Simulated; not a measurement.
Species: the iron ion Fe2+. Configuration: [Ne] 3s2 3p4 3d6 4d2 (not the ground configuration). Method: scalar-relativistic Kohn-Sham, LDA (Slater exchange, Perdew-Wang correlation), spin-polarised, spherical densities, finite nucleus; open shells are filled with parallel spins first; Fermi nuclear charge, rms radius 3.7377 fm; computed with a radial shooting solver on a logarithmic mesh with Libxc functionals.

Local quantities along the radius. ELF = 1/(1 + alpha^2) is the electron localisation function; alpha = (tau - tau_W)/tau_unif compares the Pauli kinetic energy density with that of the uniform gas (summed over spins); r v_xc is r times the local exchange-correlation potential of spin up (hartree bohr); 4 pi r^2 rho is in e/bohr. tau is taken from the large components.

r (bohr),ELF,alpha,r v_xc,4 pi r^2 rho
0.002219,1.000,0.01567,-0.05017,0.7323
0.002542,1.000,0.01580,-0.05707,0.9405
0.002913,1.000,0.01602,-0.06486,1.205
0.003364,1.000,0.01634,-0.07420,1.562
0.003854,1.000,0.01676,-0.08416,1.989
0.004415,1.000,0.01730,-0.09533,2.523
0.005058,1.000,0.01799,-0.1078,3.187
0.005795,1.000,0.01885,-0.1218,4.006
0.006639,1.000,0.01993,-0.1373,5.008
0.007668,1.000,0.02137,-0.1555,6.299
0.008785,0.999,0.02309,-0.1745,7.764
0.01006,0.999,0.02525,-0.1953,9.489
0.01153,0.999,0.02801,-0.2178,11.49
0.01321,0.999,0.03157,-0.2421,13.76
0.01514,0.999,0.03624,-0.2679,16.27
0.01748,0.998,0.04290,-0.2968,19.12
0.02003,0.997,0.05153,-0.3251,21.91
0.02294,0.996,0.06357,-0.3539,24.65
0.02629,0.994,0.08078,-0.3827,27.15
0.03012,0.989,0.1061,-0.4107,29.22
0.0345,0.980,0.1444,-0.4370,30.65
0.03953,0.960,0.2038,-0.4608,31.27
0.04565,0.915,0.3051,-0.4825,30.95
0.0523,0.826,0.4592,-0.4994,29.78
0.05992,0.673,0.6966,-0.5133,28.04
0.06865,0.487,1.027,-0.5261,26.13
0.07865,0.341,1.391,-0.5413,24.61
0.09011,0.276,1.619,-0.5637,24.03
0.1041,0.296,1.542,-0.5996,24.82
0.1192,0.396,1.236,-0.6457,26.92
0.1366,0.549,0.9055,-0.6999,29.84
0.1565,0.693,0.6658,-0.7557,32.70
0.1793,0.783,0.5265,-0.8052,34.42
0.2054,0.820,0.4678,-0.8417,34.10
0.2372,0.808,0.4877,-0.8606,31.18
0.2718,0.725,0.6157,-0.8594,26.50
0.3114,0.535,0.9323,-0.8460,21.14
0.3567,0.311,1.489,-0.8361,16.58
0.4087,0.210,1.939,-0.8516,13.90
0.4683,0.254,1.714,-0.9038,13.35
0.5408,0.443,1.122,-0.9858,14.30
0.6196,0.636,0.7570,-1.063,15.37
0.7098,0.736,0.5987,-1.119,15.47
0.8132,0.761,0.5601,-1.142,14.15
0.9317,0.734,0.6016,-1.126,11.62
1.067,0.654,0.7272,-1.073,8.570
1.223,0.507,0.9854,-0.9910,5.692
1.412,0.291,1.561,-0.8835,3.336
1.618,0.118,2.737,-0.7814,1.903
1.854,0.045,4.599,-0.7049,1.132
2.124,0.037,5.128,-0.6788,0.8165
2.433,0.067,3.719,-0.7015,0.7456
2.788,0.128,2.613,-0.7431,0.7505
3.22,0.177,2.156,-0.7739,0.7178
3.689,0.183,2.114,-0.7720,0.6073
4.226,0.151,2.368,-0.7326,0.4389
4.842,0.099,3.022,-0.6567,0.2644
5.547,0.048,4.432,-0.5524,0.1297
6.355,0.017,7.580,-0.4330,0.05060
7.34,0.004,16.11,-0.3070,0.01414
8.409,0.001,39.89,-0.2026,0.003167
9.634,0.000,122.0,-0.1208,0.0005171

On this mesh the ELF has minima near r = 0.090, 0.41, 2.1 bohr, which separate the shells, and maxima near 0.21 (0.82), 0.81 (0.76), 3.7 (0.18).

Run time: the calculation behind this took 0.2 s of wall time on one thread of Arm Neoverse N1. The host was shared, so the time is rough.
